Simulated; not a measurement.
Consider the redistribution: `CO[SiH2]CF` + `[F][GeH2][Br]` → `CO[SiH2]F` + `F[CH2][GeH2][Br]`.

Computed with an electronic-structure code on PBE0-D4/def2-TZVP structures; ΔE is electronic, products minus reactants. CBS: MP2 limit from def2 TZ/QZ plus the TZ coupled-cluster correction, frozen cores. DFT in def2-TZVPP. B3LYP here is the variant with VWN-RPA as its local correlation; programs differ in this. For Br, Ge outer-core shells are correlated without core-valence functions, which leaves a few kJ/mol of doubt a bond. Scalar relativity is left out up to krypton. One conformer a species, not always the lowest.

**Question.** Is it downhill or uphill in electronic energy at CCSD(T)/CBS, and by how much? (Best estimate.)

**Answer.** The calculation gave: Downhill: ΔE = -93.0 kJ/mol.

**Question.** What do these levels give: PBE0-D4, B3LYP-D4, ωB97M-V, B2PLYP, PBE, HF/def2-TZVPP, MP2/def2-TZVPP, CCSD/def2-TZVPP, CCSD(T)/def2-TZVPP, HF/def2-QZVPP, SCS-MP2/def2-QZVPP, CCSD/CBS(def2)? (An estimate is asked.)

**Answer.** The program gave: PBE0-D4 -83.9, B3LYP-D4 -84.4, ωB97M-V -85.5, B2PLYP -87.8, PBE -80.2, HF/def2-TZVPP -88.9, MP2/def2-TZVPP -93.7, CCSD/def2-TZVPP -91.7, CCSD(T)/def2-TZVPP -90.7, HF/def2-QZVPP -88.6, SCS-MP2/def2-QZVPP -91.7, CCSD/CBS(def2) -94.0 kJ/mol.

Largest T1 diagnostic among the species: 0.011.

From PBE to PBE0 (25 % exact exchange), in def2-TZVPP and without D4, ΔE moves by −4.4 kJ/mol.

Wall times of runs on species here (5 to 12 atoms): PBE0-D4/def2-TZVPP single point (4 runs), 2.3 to 3.1 s each; wB97M-V/def2-TZVPP single point (4 runs), 9 to 13 s each; PBE0-D4/def2-TZVP relaxation (4 runs), 20 to 33 s each; PBE0-D4/def2-TZVP vibrational analysis (3 runs), 77 s to 3.5 min each. They ran on 2 to 4 threads of Arm Neoverse V2 (where recorded). Some hosts were shared, and the program was a development build.
